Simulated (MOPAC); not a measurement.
MOPAC input (AM1):

```
AM1 FORCE THERMO(298,298) PRECISE LET CHARGE=1 GEO-OK AUX(PRECISION=9) THREADS=1
HGe

Ge    0.00000000 1    0.00000000 1    0.01776062 1
H    -0.00000000 1    0.00000000 1    1.47832198 1
```

From the last part of the output:

```
     H    2   2.248095   2.248097

          HEAT OF FORMATION =     246.790107 KCALS/MOLE

          ZERO POINT ENERGY       2.801 KCAL/MOL

           NORMAL COORDINATE ANALYSIS (Total motion = 1 Angstrom)

   Root No.       1

                 1 Sig

                1959.2

           1   -0.0137
           2    0.0000
           3    0.0000
           4    0.9863
           5   -0.0000
           6   -0.0000

           MASS-WEIGHTED COORDINATE ANALYSIS (NORMAL COORDINATES)

   Root No.       1

                 1 Sig

                1959.2

           1   -0.1170
           2    0.0000
           3    0.0000
           4    0.9931
           5   -0.0000
           6   -0.0000

          DESCRIPTION OF VIBRATIONS

 VIBRATION          1    1Sig        ATOM PAIR     ENERGY CONTRIBUTION    RADIAL
 FREQUENCY          1959.15         Ge1 -- H 2        +100.0% (100.0%)    100.0%
 TRANSITION DIPOLE   0.3158
 TRAVEL (Ang.)       0.1861
 REDUCED MASS        0.9941
 EFFECTIVE MASS      1.2252
 FORCE CONSTANT      2.2481

      SYMMETRY NUMBER FOR POINT-GROUP C*v =  1

          SYSTEM IS A GROUND STATE

 HGe

          MOLECULE IS LINEAR

          THERE ARE  1 GENUINE VIBRATIONS IN THIS SYSTEM
          THIS THERMODYNAMICS CALCULATION IS LIMITED TO
          MOLECULES WHICH HAVE NO INTERNAL ROTATIONS

                    CALCULATED THERMODYNAMIC PROPERTIES
                                          *
   TEMP. (K)   PARTITION FUNCTION   H.O.F.    ENTHALPY  HEAT CAPACITY ENTROPY
                                   KCAL/MOL   CAL/MOLE    CAL/K/MOL  CAL/K/MOL

 298.00  VIB.     0.1000D+01                     0.4369     0.0139     0.0016
         ROT.     0.2606D+02                   592.1869     1.9872     8.4659
         INT.     0.2606D+02                   592.6237     2.0011     8.4675
         TRA.     0.6104D+27                  1480.4672     4.9680    38.8020
         TOT.                      246.790    2073.0909     6.9691    47.2695

   *: NOTE: HEATS OF FORMATION ARE RELATIVE TO THE
            ELEMENTS IN THEIR STANDARD STATE AT 298K
              (=  Standard Enthalpy of Formation).

            Hvib:  Zero-point energy is not included.
                   frequencies of less than zero cm-1 are not included.
            Hrot = (3/2)RT
            Htra = (3/2)RT + pV = (5/2)RT

            Heat capacity is Cp, not Cv

          For more information, see: HTTP://OpenMOPAC.net/Manual/thermochemistry.html

           FORCE CONSTANT IN CARTESIAN COORDINATES (Millidynes/A)

    ATOM   CHEMICAL       X               Y               Z
   NUMBER   SYMBOL  FORCE CONSTANT  FORCE CONSTANT  FORCE CONSTANT

      1      Ge        2.248094       -0.000901       -0.000901
      2       H        2.248094       -0.000901       -0.000901

 **********************
 *                    *
 * JOB ENDED NORMALLY *
 *                    *
 **********************

 == MOPAC DONE ==
```

The dipole moment of an ion depends on the origin.
